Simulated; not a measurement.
Reactions of BFH₅NSi (`BN[SiH2]F`).

Gas-phase electronic energies from the program, PBE0-D4/def2-TZVP geometries. CCSD(T)/CBS adds triple-zeta CCSD(T) − MP2 to the extrapolated MP2 energy (def2 sets, frozen cores). This one scheme is used for every species. Functionals use def2-TZVPP. For Se outer-core shells are correlated without core-valence functions, which leaves a few kJ/mol of doubt a bond. Scalar relativity is left out up to krypton. One conformer a species, not always the lowest. Close contacts that the SMILES don't draw, and that count in the energies: O···B 1.66 Å in `BC(O)O`.

| reaction | CCSD(T)/CBS(def2) (kJ/mol) |
| --- | --- |
| `BN[SiH2]F` + NH₃ → `BN` + `N[SiH2]F` | -12 |
| `BN[SiH2]F` + `C[SiH](O)O` → `O[SiH](O)C[SiH2]F` + `BN` | ? |
| `BN[SiH2]F` + `N=C=O` → `O=C=N[SiH2]F` + `BN` | -43 |
| `BN[SiH2]F` + `F[SiH](F)S` → `F[SiH2]S[SiH](F)F` + `BN` | ? |
| `BN[SiH2]F` + H₂Se → `F[SiH2][SeH]` + `BN` | -8 |
| `BN[SiH2]F` + `OCO` → `BC(O)O` + `N[SiH2]F` | 142 |
| `BN[SiH2]F` + `NC(=O)S` → `BNC(=O)S` + `N[SiH2]F` | 4 |
| `BN[SiH2]F` + `OCC1=CB1` → `BN[SiH2]CO` + `FC1=CB1` | 236 |
| `BN[SiH2]F` + `CN[SiH2][SiH3]` → `BN(C)[SiH2][SiH3]` + `N[SiH2]F` | ? |
| `BN[SiH2]F` + `CNBN` → `BN[SiH2]NC` + `NBF` | 45 |

Fill in the missing values. (An estimate is asked.)

The calculation gave: `BN[SiH2]F` + `C[SiH](O)O` → `O[SiH](O)C[SiH2]F` + `BN`: +37.9 kJ/mol; `BN[SiH2]F` + `F[SiH](F)S` → `F[SiH2]S[SiH](F)F` + `BN`: -10.3 kJ/mol; `BN[SiH2]F` + `CN[SiH2][SiH3]` → `BN(C)[SiH2][SiH3]` + `N[SiH2]F`: -22.0 kJ/mol.

Largest T1 diagnostic: 0.018, for `N=C=O`.

Wall-clock times of runs on species here (3 to 15 atoms): PBE0-D4/def2-TZVPP single point (24 runs), 0.45 to 16 s each on 2 to 4 threads, plus one NVIDIA H100 GPU for one of the runs; PBE0-D4/def2-TZVP vibrational analysis (20 runs), 4.5 s to 4.5 min each on 2 to 4 threads. They ran on various AMD EPYC, Arm Neoverse and Intel Xeon processors (where recorded). Some hosts and some GPUs were shared with other jobs. The program was a development build.
